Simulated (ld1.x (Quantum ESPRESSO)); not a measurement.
Yb (Z = 70): TM pseudisation with PW91, scalar-relativistic reference atom.

ld1.x (Quantum ESPRESSO) 7.5 input, shortened:

```
&input
   title='Yb', zed=70., rel=1, dft='PW91', iswitch=3,
   config='[Xe] 4f14 5d0 6s2 6p0'
 /
 &inputp
   pseudotype=2, tm=.true., lloc=0,
   nlcc=.true., rcore=0.85
 /
4
5P  2  1   6.00   0.00  1.70  1.70  0.0
5D  3  2   0.00   0.00  3.55  3.55  0.0
4F  4  3  14.00   0.00  1.30  1.30  0.0
6S  1  0   2.00   0.00  2.80  2.80  0.0
 &test
   configts(1)='4f14 5p6 5d0 6s2 6p0'
 /
```

All-electron outer shells of the reference configuration (PW91, scalar-relativistic, ld1.x):

```
shell  level (eV)  outermost node (bohr)  outermost maximum (bohr)
   4d     -177.98                   0.24                      0.49
   5s      -54.99                   0.58                      1.07
   5p      -27.48                   0.62                      1.24
   6s       -3.96                   1.46                      3.28
   4f       -3.07                      –                      0.49
   6p       -1.14                   1.81                      4.66
   5d       -0.71                   0.70                      2.12
```

(1) Estimate the cutoffs (Ry, on a coarse ladder) from which the occupation-weighted sum of valence levels, in a spherical-Bessel basis at the reference potential, stays within 10 and 1 mRy of its value at 400 Ry.

(2) Does the potential have ghost states?

(3) Which valence shell sets the plane-wave cutoff?

(4) Tests: 4f14 5p6 5d0 6s1 6p0; 4f14 5p6 5d0 6s0 6p0; 4f13 5p6 5d0 6s0 6p0; 4f14 5p5 5d0 6s2 6p0; 4f14 5p6 5d0 6s1.5 6p0; 4f14 5p6 5d0 6s1 6p1; 4f14 5p6 5d0 6s0 6p2. Which has the largest error in its energy relative to the reference configuration, and how large is it?

Results:

(1) 260 Ry and over 300 Ry.

(2) No extra level below or beside the all-electron valence levels (p, d, f, s tested).

(3) 4f: its level needs 260 Ry to come within 1 mRy, against 45 Ry for 5p.

(4) 4f13 5p6 5d0 6s0 6p0, with -980 meV (all-electron minus pseudo) on +45.54 eV.

Run time: the calculation behind this took 3.4 s of wall time on one thread (processor not recorded).
